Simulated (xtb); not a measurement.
H₃BF₃N, charge +1, doublet, at the geometry of the source list (a state made from the parent by changing its charge; the spin is typed, not shown lowest); GFN2-xTB (xtb 6.7.1).

Here is a job for xtb.
```
$ xtb mol.xyz --gfn 2 --chrg 1 --uhf 1 --json

# file mol.xyz
8

B     -0.10450000     0.52980000     0.66980000
F      1.15300000     0.88640000     1.00610000
F     -0.73210000    -0.22820000     1.59350000
F     -0.85430000     1.53830000     0.17730000
N      0.10540000    -0.53430000    -0.67550000
H     -0.51130000    -0.22850000    -1.42320000
H     -0.13300000    -1.47620000    -0.37730000
H      1.07680000    -0.48730000    -0.97070000
```

Output, abridged:

```
   ID    Z sym.   atoms
    1    5 B      1
    2    9 F      2-4
    3    7 N      5
    4    1 H      6-8

           -------------------------------------------------
          |                Calculation Setup                |
           -------------------------------------------------

           -------------------------------------------------
          |                 G F N 2 - x T B                 |
           -------------------------------------------------

          ...................................................
          :                      SETUP                      :
          :.................................................:
          :  # basis functions                  23          :
          :  # atomic orbitals                  23          :
          :  # shells                           13          :
          :  # electrons                        31          :
          :  max. iterations                   250          :
          :  Hamiltonian                  GFN2-xTB          :
          :  restarted?                      false          :
          :  GBSA solvation                  false          :
          :  PC potential                    false          :
          :  electronic temp.          300.0000000     K    :
          :  accuracy                    1.0000000          :
          :  -> integral cutoff          0.2500000E+02      :
          :  -> integral neglect         0.1000000E-07      :
          :  -> SCF convergence          0.1000000E-05 Eh   :
          :  -> wf. convergence          0.1000000E-03 e    :
          :  Broyden damping             0.4000000          :
          :  net charge                          1          :
          :  unpaired electrons                  1          :
          ...................................................

 iter      E             dE          RMSdq      gap      omega  full diag
   1    -19.3071845 -0.193072E+02  0.784E+00   11.53       0.0  T
   2    -19.4759237 -0.168739E+00  0.437E+00   11.03       1.0  T
   3    -19.5029868 -0.270631E-01  0.262E+00   11.65       1.0  T
   4    -19.4954771  0.750963E-02  0.152E+00   11.60       1.0  T
   5    -19.5119656 -0.164885E-01  0.926E-01   11.73       1.0  T
   6    -19.5150217 -0.305610E-02  0.728E-01   11.74       1.0  T
   7    -19.5166675 -0.164575E-02  0.497E-01   11.75       1.0  T
   8    -19.5177040 -0.103654E-02  0.341E-01   11.75       1.0  T
   9    -19.5178411 -0.137137E-03  0.264E-01   11.72       1.0  T
  10    -19.5183623 -0.521149E-03  0.523E-02   11.73       1.0  T
  11    -19.5183703 -0.799423E-05  0.376E-02   11.72       1.0  T
  12    -19.5183786 -0.834737E-05  0.140E-02   11.72       2.5  T
  13    -19.5183807 -0.206123E-05  0.482E-03   11.72       7.3  T
  14    -19.5183807 -0.394627E-07  0.434E-03   11.72       8.2  T
  15    -19.5183809 -0.171575E-06  0.128E-03   11.72      27.6  T
  16    -19.5183809 -0.142398E-07  0.633E-04   11.72      55.9  T
  17    -19.5183809 -0.437645E-08  0.715E-05   11.72     494.7  T

   *** convergence criteria satisfied after 17 iterations ***

         :::::::::::::::::::::::::::::::::::::::::::::::::::::
         ::                     SUMMARY                     ::
         :::::::::::::::::::::::::::::::::::::::::::::::::::::
         :: total energy             -19.427412688291 Eh    ::
         :: gradient norm              0.023622406369 Eh/a0 ::
         :: HOMO-LUMO gap             11.723277399205 eV    ::
         ::.................................................::
         :: SCC energy               -19.518380367646 Eh    ::
         :: -> isotropic ES            0.188360268346 Eh    ::
         :: -> anisotropic ES         -0.003052994885 Eh    ::
         :: -> anisotropic XC         -0.003975250430 Eh    ::
         :: -> dispersion             -0.002201319139 Eh    ::
         :: repulsion energy           0.090967679355 Eh    ::
         :: add. restraining           0.000000000000 Eh    ::
[...]
         7        2.0000           -0.8454548             -23.0060
         8        2.0000           -0.8226487             -22.3854
         9        2.0000           -0.8048304             -21.9006
        10        2.0000           -0.8048273             -21.9005
        11        2.0000           -0.7641050             -20.7924
        12        2.0000           -0.7641036             -20.7923
        13        1.9475           -0.7557822             -20.5659
        14        1.9332           -0.7555393             -20.5593
        15        1.9332           -0.7555381             -20.5592
        16        1.1861           -0.7516320             -20.4529 (HOMO)
        17                         -0.3208094              -8.7297 (LUMO)
        18                         -0.2225132              -6.0549
        19                         -0.1012695              -2.7557
        20                         -0.1012079              -2.7540
        21                          0.1055431               2.8720
        22                          0.1313687               3.5747
        23                          0.1315070               3.5785
      -------------------------------------------------------------
                  HL-Gap            0.4308225 Eh           11.7233 eV
             Fermi-level           -0.6446272 Eh          -17.5412 eV

     #   Z          covCN         q      C6AA      α(0)
     1   5 B        2.927     0.602    13.491     6.129
     2   9 F        0.722    -0.114    10.393     3.807
     3   9 F        0.722    -0.114    10.393     3.807
     4   9 F        0.722    -0.114    10.393     3.807
     5   7 N        3.342    -0.193    25.180     7.453
     6   1 H        0.860     0.311     0.681     1.292
     7   1 H        0.860     0.311     0.681     1.292
     8   1 H        0.860     0.311     0.681     1.292

 Mol. C6AA /au·bohr⁶  :        425.761662
 Mol. C8AA /au·bohr⁸  :       8910.028951
 Mol. α(0) /au        :         28.879983

Wiberg/Mayer (AO) data.
largest (>0.10) Wiberg bond orders for each atom

 ---------------------------------------------------------------------------
     #   Z sym  total        # sym  WBO       # sym  WBO       # sym  WBO
 ---------------------------------------------------------------------------
     1   5 B    3.341 --     2 F    0.910     3 F    0.910     4 F    0.910
                             5 N    0.606
     2   9 F    1.182 --     1 B    0.910     3 F    0.106     4 F    0.106
     3   9 F    1.182 --     1 B    0.910     2 F    0.106     4 F    0.106
     4   9 F    1.182 --     1 B    0.910     3 F    0.106     2 F    0.106
     5   7 N    3.463 --     6 H    0.895     7 H    0.895     8 H    0.895
                             1 B    0.606
     6   1 H    0.902 --     5 N    0.895
     7   1 H    0.902 --     5 N    0.895
     8   1 H    0.902 --     5 N    0.895
 ---------------------------------------------------------------------------

Topologies differ in total number of bonds
Writing topology from bond orders to xtbtopo.mol

molecular dipole:
                 x           y           z       tot (Debye)
 q only:        0.191      -0.966      -1.221
   full:        0.210      -1.065      -1.346       4.395
molecular quadrupole (traceless):
                xx          xy          yy          xz          yz          zz
 q only:       -1.688      -0.397       0.243      -0.501       2.540       1.445
  q+dip:       -2.002      -0.470       0.288      -0.594       3.012       1.714
   full:       -2.262      -0.531       0.326      -0.672       3.404       1.937

           -------------------------------------------------
          | TOTAL ENERGY              -19.427412688291 Eh   |
          | GRADIENT NORM               0.023622406369 Eh/α |
          | HOMO-LUMO GAP              11.723277399205 eV   |
           -------------------------------------------------

normal termination of xtb
```
